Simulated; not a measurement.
`C=C=C1[SiH2]C1F`. Charge 0, multiplicity 1.

Cartesian coordinates in Å:
```
C 2.459 -0.525 -0.110
C 1.181 -0.323 0.025
C -0.082 -0.104 0.168
Si -1.485 0.867 0.818
C -1.330 -0.292 -0.648
F -1.300 0.127 -1.952
H 2.930 -1.415 0.295
H 3.085 0.187 -0.637
H -1.452 2.328 0.596
H -2.231 0.435 2.022
H -1.777 -1.284 -0.577
```

**Question.** What are the harmonic wavenumbers in cm⁻¹ at PBE0-D4/def2-TZVP (finite differences of forces, unscaled)? (Estimate.)

**Answer.** The calculation gave: 91, 125, 241, 343, 385, 473, 496, 611, 630, 645, 681, 711, 827, 831, 927, 990, 1029, 1121, 1295, 1336, 1475, 2068, 2245, 2277, 3111, 3152, 3233.

**Question.** Is this a minimum?

**Answer.** Yes, all 27 modes are real.

**Question.** Give the ideal-gas thermochemistry at 298.15 K and 1 bar (rigid rotor, harmonic oscillator; point group C1, symmetry number 1).

**Answer.** Zero-point energy 187.5 kJ/mol; H(298) − E = 208.1 kJ/mol; entropy 343.3 J/(mol·K), of which translation 166.3, rotation 115.5, vibration 61.6; G(298) − E = 105.8 kJ/mol. Modes under 100 cm⁻¹ are hindered rotations or soft bends, so the harmonic entropy is rough.

**Question.** And at 400, 500, 600, 800 and 1000 K?

**Answer.** 
```tsv
T (K)	H − E (kJ/mol)	S (J/mol/K)	G − E (kJ/mol)
400	220.9	380.0	68.9
500	235.6	412.7	29.3
600	251.9	442.5	-13.5
800	288.3	494.6	-107.4
1000	328.3	539.2	-210.9
```

Wall times of runs on this molecule (11 atoms): PBE0-D4/def2-TZVP relaxation, 24 s; PBE0-D4/def2-TZVP vibrational analysis, 71 s. They ran on 4 threads of AMD EPYC 9R45. The hosts were shared, so the times are rough. The program was a development build.
